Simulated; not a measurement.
Po13+, 71 electrons, occupied as [Xe] 4f14 5d3.

Calculated with a radial shooting solver on a logarithmic mesh with Libxc functionals: scalar-relativistic Kohn-Sham, LDA (Slater exchange, VWN5 correlation), spin-polarised, spherical densities, finite nucleus; open shells are filled with parallel spins first (spin-orbit coupling, left out, can overturn this in heavy ions); Fermi nuclear charge, rms radius 5.5628 fm.

Energy parts (hartree):
| part | energy |
|---|---|
| total | -22121.8677 |
| kinetic | 25162.2606 |
| electron-nucleus | -54726.8479 |
| Hartree | 7824.8268 |
| exchange-correlation | -382.1073 |

Orbitals (lengths in bohr, moments of r in powers of bohr; <r^-3> diverges for s and p1/2; r(max) is where P^2 peaks; r(90%) holds 90 % of the orbital's charge):
orbital  occ.  eigenvalue (hartree)    r(max)  <r^-3>  r(90%)
1s up       1             -3431.798  0.009489       -  0.0286
1s down     1             -3431.797  0.009489       -  0.0286
2s up       1             -626.8881   0.05530       -   0.102
2s down     1             -626.8693   0.05530       -   0.102
2p up       3             -536.5294   0.04623   32540  0.0975
2p down     3             -536.5133   0.04623   32540  0.0975
3s up       1             -158.8387    0.1560       -   0.248
3s down     1             -158.8284    0.1560       -   0.248
3p up       3             -133.0997    0.1565    7622   0.256
3p down     3             -133.0889    0.1565    7623   0.256
3d up       5             -107.5606    0.1275   912.0   0.240
3d down     5             -107.5457    0.1275   911.9   0.240
4s up       1             -43.61538    0.3495       -   0.530
4s down     1             -43.59600    0.3495       -   0.530
4p up       3             -35.16255    0.3694    1911   0.571
4p down     3             -35.14283    0.3695    1911   0.571
4d up       5             -25.60871    0.3743   203.9   0.613
4d down     5             -25.58549    0.3743   204.1   0.613
4f up       7             -15.10532    0.3328   42.84   0.667
4f down     7             -15.07796    0.3327   42.95   0.665
5s up       1             -14.69453    0.7428       -    1.10
5s down     1             -14.59024    0.7410       -    1.10
5p up       3             -12.10962    0.8179   435.6    1.23
5p down     3             -11.99103    0.8158   439.5    1.23
5d up       3              -9.06058    0.9272   40.39    1.42
5d down     0              -8.93338    0.9249   40.57    1.43

The highest occupied level is 5d up at -246.55 eV. The electron density at the nucleus is 3.473e+06 e/bohr^3 (large components only). The density falls to 0.001 e/bohr^3 at r = 2.13 bohr.

The calculation behind this took 0.25 s of wall time on one thread (processor not recorded).
